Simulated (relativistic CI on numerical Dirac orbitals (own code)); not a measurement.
**Radial parameters of Ra³³⁺**

Method of calculation: Dirac-Coulomb-Breit CI, KLI orbitals optimised for each configuration, model QED, unscaled Slater integrals (own radial code, finite nucleus).

Slater integrals F^k, G^k are unscaled and averaged over j, outside the closed core [Ar] 3d10; ζ comes from projecting the Hamiltonian with its Breit term on Σ l·s of the shell.

- 4s²4p⁶4d¹⁰4f⁹: F^2(4f,4f) = 300610, F^4(4f,4f) = 195710, F^6(4f,4f) = 143040, ζ(4f) = 21753 cm⁻¹; <r>(4f) = 0.3479, <r^2>(4f) = 0.1389 (bohr units).
- 4s²4p⁶4d⁹4f¹⁰: ζ(4d) = 118590, F^2(4f,4f) = 300170, F^4(4f,4f) = 195400, F^6(4f,4f) = 142810, F^2(4d,4f) = 275670, F^4(4d,4f) = 179260, G^1(4d,4f) = 293000, G^3(4d,4f) = 198430, G^5(4d,4f) = 144680, ζ(4f) = 21593 cm⁻¹; <r>(4d) = 0.363, <r^2>(4d) = 0.151, <r>(4f) = 0.3483, <r^2>(4f) = 0.1393 (bohr units).
- 4s²4p⁶4d¹⁰4f⁷5s²: F^2(4f,4f) = 305900, F^4(4f,4f) = 199380, F^6(4f,4f) = 145790, ζ(4f) = 22588 cm⁻¹; <r>(4f) = 0.3428, <r^2>(4f) = 0.1348 (bohr units).

Averages of the first 7 configurations, taken without configuration mixing, which lowers the lowest level and can move excited configurations by several eV; other configurations of the list can lie among them:

```json
{"Configuration": "4s²4p⁶4d¹⁰4f⁹", "Parity": "odd", "States": "2002", "Average energy above the lowest level (eV)": "32.5"}
{"Configuration": "4s²4p⁶4d⁹4f¹⁰", "Parity": "even", "States": "10010", "Average energy above the lowest level (eV)": "360.3"}
{"Configuration": "4s²4p⁶4d¹⁰4f⁷5s²", "Parity": "odd", "States": "3432", "Average energy above the lowest level (eV)": "442.4"}
{"Configuration": "4s²4p⁵4d¹⁰4f¹⁰", "Parity": "odd", "States": "6006", "Average energy above the lowest level (eV)": "690.2"}
{"Configuration": "4s4p⁶4d¹⁰4f¹⁰", "Parity": "even", "States": "2002", "Average energy above the lowest level (eV)": "969.4"}
{"Configuration": "4p⁶4d¹⁰4f¹¹", "Parity": "odd", "States": "364", "Average energy above the lowest level (eV)": "1909.5"}
{"Configuration": "4p⁶4d¹⁰4f¹⁰5s", "Parity": "even", "States": "2002", "Average energy above the lowest level (eV)": "2110.1"}
```

Run time: the calculation behind this needed 2.3 s (wall time) on one thread (processor not recorded).
